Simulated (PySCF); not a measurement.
# Where the electron goes

Compound: In(OMe2)Et3, C₈H₂₁InO.
Geometry (PBE0-D3(BJ)/def2-SVP, Å), atoms numbered from 1 in this order:
```xyz
31
C8H21InO angstrom
In     0.1068   -0.1757   -0.6815
O     -0.0090   -0.2091    1.7497
C      1.0871   -0.3696    2.6137
C     -1.2610   -0.2820    2.3811
H      2.0001   -0.2981    2.0098
H      1.0582   -1.3543    3.1138
H      1.0985    0.4229    3.3831
H     -1.4117   -1.2684    2.8554
H     -1.3618    0.5058    3.1488
H     -2.0310   -0.1327    1.6131
C      2.3023   -0.1111   -0.7776
C      2.8386    0.0766   -2.1941
H      2.7015   -1.0434   -0.3423
H      2.6514    0.7119   -0.1300
H      3.9419    0.1272   -2.2291
H      2.5412   -0.7505   -2.8603
H      2.4662    1.0060   -2.6566
C     -0.9831    1.7291   -0.7643
C     -0.3366    2.8171    0.0852
H     -2.0287    1.5582   -0.4554
H     -1.0366    2.0460   -1.8203
H     -0.8873    3.7746    0.0512
H     -0.2726    2.5230    1.1465
H      0.6953    3.0298   -0.2404
C     -0.9629   -2.0712   -0.9679
C     -2.4703   -1.9458   -1.1503
H     -0.7252   -2.7047   -0.0951
H     -0.5102   -2.5853   -1.8332
H     -2.9697   -2.9230   -1.2824
H     -2.9556   -1.4608   -0.2861
H     -2.7295   -1.3344   -2.0302
```

Theory: PySCF 2.14.0, density-fitted response routines, TDDFT B3LYP/def2-SVPD, vertical, gas phase, core orbitals frozen in the response, def2 core potentials past Kr. Spin–orbit coupling is left out.

Frontier orbitals with the atoms that hold most of them (Löwdin shares over 4%, at most four atoms; ? is withheld):

```
orbital  ε (eV)                           atoms
 LUMO+2    0.57  In1 13%, C4 8%, H10 7%, C26 7%
 LUMO+1    0.05   In1 23%, C3 11%, C4 9%, O2 5%
   LUMO   -0.29                 In1 41%, C12 4%
   HOMO   -5.82                               ?
 HOMO-1   -5.89                               ?
 HOMO-2   -8.24   O2 36%, In1 7%, C3 6%, C18 6%
 HOMO-3   -8.44  O2 29%, In1 9%, C25 7%, C18 6%
```

(1) Which atoms hold the HOMO-1, and with what shares?

(2) Which atoms hold the HOMO, and with what shares?

(3) The HOMO–LUMO gap is 5.53 eV. Where does the response calculation put the lowest singlet, and from which orbitals?

(4) One configuration dominates each of S1, S2, S3 and S4. Which, and how do the shares of the two leading atoms of either orbital change from the occupied to the empty one?

Results:

(1) C11 (bonded to C, In and 2 H) 32%; In1 (bonded to 3 C and O) 17%; C25 (bonded to C, In and 2 H) 13%; C12 (bonded to C and 3 H) 8%. By element: carbon 53% or more, indium 17%.

(2) C18 (bonded to C, In and 2 H) 28%; C25 (bonded to C, In and 2 H) 21%; In1 (bonded to 3 C and O) 17%; C19 (bonded to C and 3 H) 8%. By element: carbon 57% or more, indium 17%.

(3) S1 is at 4.78 eV (f = 0.029), 0.75 eV below the gap, made of HOMO→LUMO (88%), HOMO→LUMO+1 (10%). Without the coupling terms of the response equations the lowest excitation would equal the gap.

(4) 
- S1 (4.78 eV, f 0.029), HOMO→LUMO (88%): C18 28% → at most 4%, C25 21% → at most 4%, In1 17% → 41%, C12 at most 8% → 4%
- S2 (4.84 eV, f 0.018), HOMO-1→LUMO (87%): C11 32% → at most 4%, In1 17% → 41%, C12 8% → 4%
- S3 (5.05 eV, f 0.0005), HOMO→LUMO+1 (85%): C18 28% → at most 6%, C25 21% → at most 6%, In1 17% → 23%, C3 at most 8% → 11%
- S4 (5.15 eV, f 0.0058), HOMO-1→LUMO+1 (84%): C11 32% → at most 6%, In1 17% → 23%, C3 at most 8% → 11%

Löwdin shares depend on the basis, the more so with diffuse functions.

On an Intel Xeon Platinum 8259CL at 2.50 GHz with 2 threads, shared host with 32 logical CPUs at a one-minute load of 24, this took 3.9 min wall, 8.4 min CPU (grids of density and orbitals included) and 2.8 GiB of memory at its peak.

One conformer stands for the species.
